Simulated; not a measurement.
Stretching the Al1–H2 bond in AlH5Si (SMILES [AlH2][SiH3]) (multiplicity 1 held, fragments rigid). Energies count from the point at 1.583 Å.
Geometry at that point (charge 0, multiplicity 1):
```csv
atom,x (Å),y (Å),z (Å)
Al,0.0339,-0.6045,-1.1593
H,-1.2881,-0.7373,-2.0206
H,1.3858,-1.1878,-1.7414
Si,-0.0279,0.5276,1.0239
H,-0.0393,2.0039,0.8270
H,1.1451,0.2081,1.8784
H,-1.2539,0.1849,1.7925
```

Restricted levels (R-, RO-) in cc, def2 and unpolarised 6-31G sets keep to the state of the molecule at rest. Active spaces are followed from a long bond inwards. Curves can end on different states.

Correlated levels freeze the cores.

The values were computed with an electronic-structure code (Gaussian basis) for Hartree–Fock, density functionals and correlated methods. Each number belongs to the level named beside it.

R-PBE/cc-pV(T+d)Z gives 434.2 kJ/mol for the energy at R = 5.067 Å.

**Question.** How do the other levels lie against it? Give each less PBE: R-r2SCAN/cc-pV(T+d)Z, R-wB97X-V/cc-pV(T+d)Z, R-MP2/cc-pV(T+d)Z, R-CCSD(T)/cc-pV(T+d)Z, SC-NEVPT2 on CASSCF(2,2)/cc-pV(T+d)Z, FIC-MRCISD+Q on CASSCF(2,2)/cc-pV(T+d)Z.

**Answer.** R-r2SCAN/cc-pV(T+d)Z 35.4; R-wB97X-V/cc-pV(T+d)Z 155.3; R-MP2/cc-pV(T+d)Z 63.9; R-CCSD(T)/cc-pV(T+d)Z -129.0; SC-NEVPT2 on CASSCF(2,2)/cc-pV(T+d)Z -93.7; FIC-MRCISD+Q on CASSCF(2,2)/cc-pV(T+d)Z -77.9 kJ/mol. 3 of 6 lie above PBE; the widest gap is to R-wB97X-V/cc-pV(T+d)Z. R-CCSD(T) falls below both multireference levels here because coupled cluster on a closed-shell reference breaks down as the bond breaks: its value is a failure of the method, not the bond's true energy.

Doubts at one or more of the structures used: a restricted determinant that unrestricted orbitals would lower (R-PBE/cc-pV(T+d)Z, R-r2SCAN/cc-pV(T+d)Z, R-wB97X-V/cc-pV(T+d)Z, R-MP2/cc-pV(T+d)Z, R-CCSD(T)/cc-pV(T+d)Z); other coupled-cluster roots lie near (R-CCSD(T)/cc-pV(T+d)Z); T1 above 0.05 (R-CCSD(T)/cc-pV(T+d)Z).

The program is a first-principles code.
